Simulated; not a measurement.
A structure relaxed at B3LYP-D4/def2-SVPD, charge -1, singlet:

```xyz
7

Re    0.278    4.033   -1.539
C     0.162    2.349   -0.897
C    -0.172   -2.496    0.953
C    -0.005   -0.077    0.029
C    -0.087   -1.261    0.481
C    -0.254   -3.685    1.408
C     0.078    1.138   -0.435
```

**Question.** Give its formula and point group.

**Answer.** the cluster ReC6⁻. Point group C∞v (tolerance 0.1 Å).

**Question.** Summarise the bond lengths by kind (pairs closer than 1.2 times the sum of covalent radii, bridged metal pairs left out).

**Answer.** 5 × C–C 1.27 to 1.32 Å; 1 × C–Re 1.81 Å. The metal has 1 neighbour: C 1.81 Å.

In the def2 sets Re takes a core potential; there is no spin–orbit coupling. The restricted singlet is unstable towards broken spin symmetry in Hartree–Fock (as tested in another run); at B3LYP-D4/def2-SVPD this wasn't settled. Another isomer (singlet) lies 1.84 eV lower at PBE0-D4/def2-TZVPD; other spin states weren't run for this one.

The B3LYP-D4/def2-SVPD relaxation behind this (7 atoms in its input) needed 71 s (wall time) on 4 threads of Arm Neoverse N1. Launch command: `dft run in.yaml --threads 4 --pin off --events-out ev --progress --plain --max-ram 4787MiB`. The host was shared, and the program was a development build.
